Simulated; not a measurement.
All-electron atom: the thorium ion Th0.625+ in [Rn] 6d1.375 7s2 (fractional occupations, a model configuration).

All-electron calculation, Dirac Kohn-Sham, PBE, spin-unpolarised, spherical densities, finite nucleus; open shells are shared between the two j in proportion to 2j + 1; Fermi nuclear charge, rms radius 5.7848 fm. Program: a radial shooting solver on a logarithmic mesh with Libxc functionals.

Energy parts (hartree):
part                       energy
total                 -26522.0026
kinetic                32071.9316
electron-nucleus      -68048.3965
Hartree                 9913.6313
exchange-correlation    -459.1690

Orbitals (lengths in bohr, moments of r in powers of bohr):
| orbital | occ. | eigenvalue (hartree) | <1/r> | small-component weight |
|---|---|---|---|---|
| 1s1/2 | 2 | -4030.251 | 117.8 | 1.21e-01 |
| 2s1/2 | 2 | -746.7340 | 29.65 | 2.84e-02 |
| 2p1/2 | 2 | -720.2010 | 29.63 | 2.85e-02 |
| 2p3/2 | 4 | -594.0573 | 22.22 | 2.43e-02 |
| 3s1/2 | 2 | -187.2431 | 10.82 | 9.71e-03 |
| 3p1/2 | 2 | -175.0399 | 10.73 | 9.67e-03 |
| 3p3/2 | 4 | -146.1500 | 8.776 | 8.44e-03 |
| 3d3/2 | 4 | -126.4201 | 8.678 | 8.33e-03 |
| 3d5/2 | 6 | -120.4903 | 8.274 | 8.02e-03 |
| 4s1/2 | 2 | -47.18711 | 4.631 | 3.49e-03 |
| 4p1/2 | 2 | -41.69869 | 4.524 | 3.39e-03 |
| 4p3/2 | 4 | -34.25351 | 3.851 | 2.92e-03 |
| 4d3/2 | 4 | -25.39976 | 3.667 | 2.71e-03 |
| 4d5/2 | 6 | -24.02229 | 3.526 | 2.59e-03 |
| 4f5/2 | 6 | -12.41070 | 3.248 | 2.25e-03 |
| 4f7/2 | 8 | -12.05954 | 3.195 | 2.20e-03 |
| 5s1/2 | 2 | -10.51201 | 2.034 | 1.09e-03 |
| 5p1/2 | 2 | -8.41872 | 1.923 | 9.98e-04 |
| 5p3/2 | 4 | -6.71365 | 1.677 | 8.41e-04 |
| 5d3/2 | 4 | -3.63818 | 1.453 | 6.56e-04 |
| 5d5/2 | 6 | -3.38707 | 1.401 | 6.22e-04 |
| 6s1/2 | 2 | -1.83825 | 0.8644 | 2.68e-04 |
| 6p1/2 | 2 | -1.23320 | 0.7666 | 2.15e-04 |
| 6p3/2 | 4 | -0.94318 | 0.6670 | 1.70e-04 |
| 6d3/2 | 0.55 | -0.26867 | 0.4455 | 7.63e-05 |
| 6d5/2 | 0.825 | -0.24701 | 0.4251 | 6.97e-05 |
| 7s1/2 | 2 | -0.28813 | 0.3284 | 4.37e-05 |

The highest occupied level is 6d5/2 at -6.721 eV. Summed over all electrons, <r^2> = 96.10 bohr^2, which gives a Langevin (diamagnetic) susceptibility term of -76.1 x 10^-6 cm^3/mol. The electron density at the nucleus is 5.217e+06 e/bohr^3. The density falls to 0.001 e/bohr^3 at r = 5.23 bohr.

The calculation behind this needed 0.23 s of wall time on one thread (processor not recorded).
